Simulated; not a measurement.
Calculated with an electronic-structure code (gas phase, PBE0-D4/def2-TZVP geometries, no zero-point term in ΔE). CBS: MP2 limit from def2 TZ/QZ plus the TZ coupled-cluster correction, frozen cores. This one scheme is used for every species. Functionals use def2-TZVPP. B3LYP here is the variant with VWN-RPA as its local correlation; programs differ in this. One conformer a species, not always the lowest.

Reaction (formal exchange of groups at a C–C bond): `CO[SiH](F)CC[SiH2]F` + `[AlH3]` → `F[SiH2][CH2][AlH2]` + `CO[SiH](C)F`

`CO[SiH](F)CC[SiH2]F`:

```xyz
18

C    -2.412   -0.826   -1.113
O    -1.249   -0.159   -0.675
Si   -1.090    0.718    0.685
F    -1.347   -0.217    1.962
C     0.647    1.356    0.730
C     1.748    0.292    0.862
Si    1.975   -0.886   -0.572
F     1.921   -0.060   -1.947
H    -2.265   -1.120   -2.153
H    -2.596   -1.723   -0.515
H    -3.292   -0.176   -1.054
H    -2.125    1.781    0.752
H     0.795    1.949   -0.180
H     0.710    2.066    1.564
H     1.586   -0.322    1.756
H     2.716    0.783    1.013
H     3.326   -1.501   -0.483
H     0.953   -1.956   -0.633
```

`[AlH3]`:

Z-matrix (Å, degrees):
```
Al
H 1 1.586
H 1 1.586 2 120.0
H 1 1.586 2 120.0 3 -179.9
```

`F[SiH2][CH2][AlH2]`:

```xyz
10

F    -1.105   -0.089   -2.571
Si   -0.289    0.506   -1.324
C    -0.294   -0.664    0.097
Al    0.653   -0.095    1.709
H     1.095    0.763   -1.800
H    -0.938    1.792   -0.961
H    -1.339   -0.856    0.371
H     0.156   -1.605   -0.243
H    -0.130    0.688    2.844
H     2.192   -0.439    1.877
```

`CO[SiH](C)F`:

```xyz
12

C     1.335    0.405   -1.616
O     0.624    0.569   -0.410
Si   -0.484   -0.478    0.162
C    -1.015    0.099    1.829
F    -1.753   -0.511   -0.817
H     2.204    1.066   -1.595
H     1.685   -0.626   -1.742
H     0.713    0.671   -2.476
H     0.066   -1.858    0.135
H    -1.414    1.114    1.774
H    -0.169    0.101    2.521
H    -1.790   -0.554    2.236
```

```
         level  ΔE (kJ/mol)  difference from CCSD(T)/CBS
       BLYP-D4        -74.8                          9.1
     r2SCAN-D4        -88.5                         -4.6
      B3LYP-D4        -76.8                          7.1
  CAM-B3LYP-D4        -77.6                          6.3
       ωB97X-V        -77.6                          6.3
        B2PLYP        -87.7                         -3.8
      PBE-QIDH        -86.9                         -3.0
        revPBE        -94.2                        -10.3
         B3LYP        -90.1                         -6.2
       r2SCANh        -91.3                         -7.4
       r2SCAN0        -90.6                         -6.7
     CAM-B3LYP        -86.0                         -2.1
  MP2/def2-SVP        -66.5                         17.4
MP2/def2-TZVPP        -84.8                         -0.9
MP2/def2-QZVPP        -86.6                         -2.7
CCSD/CBS(def2)        -84.0                         -0.1
   CCSD(T)/CBS        -83.9                            0
```

Largest T1 diagnostic among the species: 0.011.

At CCSD(T), def2-SVP lies +21.6 kJ/mol from the extrapolated value and def2-TZVPP +2.4 kJ/mol. From BLYP to BHLYP (50 % exact exchange), in def2-TZVPP and without D4, ΔE moves by +4.8 kJ/mol. Leaving LDA and LC-ωPBE aside and taking each functional with its dispersion term where it has one, the values, not all of them listed here, spread over 14.5 kJ/mol, from r2SCAN-D4 to revPBE-D4. LDA lies +8.4 kJ/mol from PBE without D4.

CCSD(T)/CBS has its own doubt, a few kJ/mol and more with outer-core shells, so smaller differences from it don't rank the levels.

Wall-clock times of runs on species here (4 to 18 atoms): revPBE-D4/def2-TZVPP single point (4 runs), 0.35 to 22 s each on 2 to 4 threads, plus one NVIDIA H100 GPU for one of the runs; LC-wPBE/def2-TZVPP single point (3 runs), 2.7 to 25 s each on 2 to 4 threads, plus one NVIDIA H100 GPU for one of the runs; CCSD(T)/def2-QZVPP single point, 4.9 s on 2 threads; B3LYP-D4/def2-TZVPP single point (4 runs), 0.5 to 21 s each on 2 to 4 threads, plus one NVIDIA H100 GPU for one of the runs; MP2/def2-QZVPP single point (3 runs), 26 to 35 s each on 2 to 4 threads, plus one NVIDIA H100 GPU for one of the runs; PBE0-D4/def2-TZVP vibrational analysis (3 runs), 6 s to 2.9 min each on 2 to 4 threads. The processor was Arm Neoverse V1 (where recorded). Some hosts and some GPUs were shared, so the times are rough. The program was a development build.
